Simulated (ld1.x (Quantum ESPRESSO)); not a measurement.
**Logarithmic derivatives: polonium, TM**

- Element: polonium
- Generator: ld1.x (Quantum ESPRESSO) 7.5
- Type: norm-conserving Troullier–Martins (Kleinman–Bylander form)
- Functional: PBEsol
- Relativity: fully relativistic
- Frozen core: [Xe] 4f14 5d10
- Valence charge: 6
- Reference configuration: 6s2 6p4
- Partial waves: 6s (bound): rc 1.35 bohr; 6p (bound): rc 2.05 bohr
- Local potential: all-electron potential smoothed inside 1.35 bohr (lloc = -1)
- Core correction: Bessel-smoothed model core inside 0.75 bohr

Open shells are filled in proportion to 2j + 1 (rel_dist='average').

The phase is arctan(r·u′/u) with u = r·R(r), unwrapped; energies in Ry, scanned from -3 to 5 Ry. A pole is an energy at which the radial function vanishes at the test radius. The pseudo phase is shifted by a multiple of π to meet the all-electron one at the reference energy, and phase errors are pseudo minus all-electron; the curves can meet again beyond the range given. Levels narrower than the energy grid can be missing from the lists of poles.

| channel | radius (bohr) | reference energy (Ry) | poles, all-electron | poles, pseudo | unbroken range about the reference energy with phases within 0.05 rad | phase error 1 Ry above the reference energy (rad) |
| --- | --- | --- | --- | --- | --- | --- |
| s | 2.25 | -1.24 | 0.91 | 0.90 | below 4.3 | -0.000 |
| p1/2 | 2.25 | -0.55 | 2.48 | 2.38 | below 4.9 | -0.002 |
| p3/2 | 2.25 | -0.37 | 3.57 | 3.08 | below 3.9 | -0.011 |

Note: ghost states, extra bound levels that the all-electron valence spectrum of the same l lacks: s at -130.1 eV, p3/2 at -79.0 eV, p1/2 at -64.2 eV, d at -42.8 eV. A true bound ghost makes a file unfit for plane-wave use.

Phases in the s channel:

```tsv
E (Ry)	all-electron	pseudo
-3.00	1.099	1.100
-2.52	0.936	0.936
-2.04	0.555	0.555
-1.56	-0.315	-0.315
-1.08	-1.019	-1.018
-0.60	-1.300	-1.300
-0.12	-1.433	-1.433
0.36	-1.511	-1.511
0.84	-1.564	-1.565
1.32	-1.605	-1.607
1.80	-1.640	-1.643
2.28	-1.672	-1.677
2.76	-1.704	-1.712
3.24	-1.739	-1.752
3.72	-1.780	-1.802
4.20	-1.832	-1.873
4.68	-1.903	-1.990
```

The phases are scanned on a grid, which can step over a narrow ghost, so a range of agreement may be shorter than given.

The calculation behind this needed 1.6 s on one thread (processor not recorded).
